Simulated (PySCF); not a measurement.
Isomers of C3H11GeN and their computed core-level spectra.

Theory: delta-SCF UKS SCAN, pcX-2 on the ionised atom, pcseg-1 elsewhere, spin-free X2C in PySCF 2.14.0. Geometries: PBE0-D3(BJ)/def2-SVP; isolated species, one conformer each.

Line lists (1s up to Mg, 2p3/2 beyond, nothing for Ge; areas count atoms within a level, one atom standing for each set equivalent by bonding):
1. C 1s: 290.05 (area 2), 291.25 (area 1) eV; N 1s: 403.82 eV
2. C 1s: 290.20 (area 1), 290.39 (area 1), 291.27 (area 1) eV; N 1s: 403.89 eV
3. C 1s: 290.41 (area 1), 291.28 (area 1), 291.31 (area 1) eV; N 1s: 403.95 eV
4. C 1s: 289.88 eV; N 1s: 403.94 eV

Structures:
A. Ge(NMeEt)H3, `[H][Ge]([H])([H])[N](C)CC`
B. GeHMe2(NHMe), `[H][Ge]([CH3])([CH3])[NH]C`
C. GeH2Me(NHEt), `[H][Ge]([H])([CH3])[NH]CC`
D. Ge(NH2)Me3, `[CH3][Ge]([CH3])([CH3])[NH2]`

Task: Which list belongs to which compound?

Result: 
- 1 = B: no other candidate has these counts of sites. C 1s: 290.05 carbon bonded to Ge and 3 H (×2), 291.25 carbon bonded to N and 3 H; N 1s: 403.82 nitrogen bonded to C, Ge and H.
- 2 = C: another candidate has the same counts of sites, so positions decide. C 1s: 290.20 carbon bonded to Ge and 3 H, 290.39 carbon bonded to C and 3 H, 291.27 carbon bonded to C, N and 2 H; N 1s: 403.89 nitrogen bonded to C, Ge and H.
- 3 = A: another candidate has the same counts of sites, so positions decide. C 1s: 290.41 carbon bonded to C and 3 H, 291.28 carbon bonded to C, N and 2 H, 291.31 carbon bonded to N and 3 H; N 1s: 403.95 nitrogen bonded to 2 C and Ge.
- 4 = D: no other candidate has these counts of sites. C 1s: 289.88 carbon bonded to Ge and 3 H (×3); N 1s: 403.94 nitrogen bonded to Ge and 2 H.

Timing: 4 timed runs behind this (inputs of 16 atoms) needed 52 to 68 s of wall time each, on one thread of AMD EPYC or Intel Xeon at 2.5 GHz. The hosts were shared, so the times are rough.
